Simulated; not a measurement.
A set of 12 reactions (substitution), with CCSD(T)/CBS values in kJ/mol:

| reaction | ΔE |
| --- | --- |
| `C=C([SiH3])[SiH2]C` + HCl → `C=C(Cl)[SiH2]C` + SiH₄ | 53.3 |
| `C=C[Si](N)(F)Cl` + `O[SiH2][SeH]` → `C=C[Se][SiH2]O` + `N[SiH](F)Cl` | 45.4 |
| `NC(O)(F)[SiH3]` + NH₃ → `NC(N)(O)[SiH3]` + H–F | 5.6 |
| `CC(N)[SiH2]F` + H₂Te → `NC([TeH])[SiH2]F` + CH₄ | -35.1 |
| `O=CC(Cl)O[SiH3]` + H–F → `FC(Cl)O[SiH3]` + `C=O` | 44.5 |
| `C#CC(C)O` + `N=CO` → `C#COC=N` + `CCO` | 100.0 |
| `BCC(C)[SiH3]` + H₂S → `CC([SiH3])S` + `BC` | -2.6 |
| `F[SiH](F)C(F)(F)F` + `C[SeH]` → `C[Se]C(F)(F)F` + `F[SiH2]F` | 9.1 |
| `C[O][Al]([CH3])[Cl]` + `[Cl][SnH]([Cl])[SeH]` → `C[Se][SnH]([Cl])[Cl]` + `C[O][AlH][Cl]` | 46.8 |
| `C/[C]([AlH2])=C\O` + H–F → `C/C(F)=C\O` + `[AlH3]` | 117.3 |
| `C[Si](F)(Cl)[GeH3]` + `C[S][Sn][SH]` → `C[S][Sn][S]C` + `F[SiH](Cl)[GeH3]` | 92.9 |
| `C/[C]([AlH2])=C\O` + H–F → `C/[C]([AlH2])=C\F` + H₂O | 17.7 |

Program: an electronic-structure code. Geometries: PBE0-D4/def2-TZVP. ΔE: electronic, gas phase. CCSD(T)/CBS is the MP2 limit (def2-TZVPP, def2-QZVPP) plus CCSD(T) − MP2 in def2-TZVPP, frozen cores. This one scheme is used for every species. Double bonds are as drawn, so ΔE can hold a change between cis and trans. Functionals use def2-TZVPP. B3LYP here is the variant with VWN-RPA as its local correlation; programs differ in this. Elements past krypton have def2 core potentials. For Ge, Se, Sn, Te outer-core shells are correlated without core-valence functions, which leaves a few kJ/mol of doubt a bond. Scalar relativity is left out up to krypton. Each species was taken in one conformer, which may not be the lowest.

Question: Give the mean, mean absolute and largest difference (level minus CCSD(T)/CBS, kJ/mol) for: PBE-D4, PBE0-D4, ωB97M-V, B2PLYP, r2SCAN, B3LYP, MP2/def2-TZVPP, SCS-MP2/def2-TZVPP, CCSD(T)/def2-TZVPP, HF/def2-QZVPP, MP2/def2-QZVPP, SCS-MP2/def2-QZVPP, HF/CBS(def2), CCSD/CBS(def2). (Best estimate.)

Answer: the program gave:
```csv
level,mean,mean absolute,largest
PBE-D4,-4.4,6.2,-13.3
PBE0-D4,-1.4,3.8,-9.9
ωB97M-V,-0.4,6.1,-14.3
B2PLYP,-2.3,5.5,-12.5
r2SCAN,-2.3,6.7,-15.9
B3LYP,-3.9,9.7,-25.1
MP2/def2-TZVPP,0.4,3.9,11.3
SCS-MP2/def2-TZVPP,-1.4,2.3,-5.0
CCSD(T)/def2-TZVPP,0.0,2.4,7.0
HF/def2-QZVPP,-0.3,12.7,-32.4
MP2/def2-QZVPP,0.4,5.1,14.3
SCS-MP2/def2-QZVPP,-1.2,1.6,-4.1
HF/CBS(def2),-0.3,12.7,-32.4
CCSD/CBS(def2),1.0,2.4,6.4
```

The largest T1 diagnostic in the set is 0.016, for `C[S][Sn][SH]` (customary mark 0.02).

CCSD(T)/CBS is a level of theory with its own doubt, and the functionals carry their triple-zeta basis error, so these figures describe this set and don't rank the functionals.

Wall-clock times of runs on species here (2 to 16 atoms): PBE-D4/def2-TZVPP single point (44 runs), 0.2 to 6.5 s each on 2 to 4 threads, plus one NVIDIA H100 GPU for one of the runs; CCSD(T)/def2-QZVPP single point (14 runs), 0.75 s to 9.2 min each on 2 to 4 threads, plus one NVIDIA H100 GPU for 2 of the runs; MP2/def2-QZVPP single point (30 runs), 7.5 to 44 s each on 2 to 4 threads, plus one NVIDIA H100 GPU for 3 of the runs; PBE0-D4/def2-TZVP vibrational analysis (38 runs), 0.8 s to 4.4 min each on 2 to 4 threads, plus one NVIDIA H100 GPU for 2 of the runs. They ran on various AMD EPYC, Arm Neoverse and Intel Xeon processors (where recorded). Some hosts and some GPUs were shared with other jobs. The program was a development build.
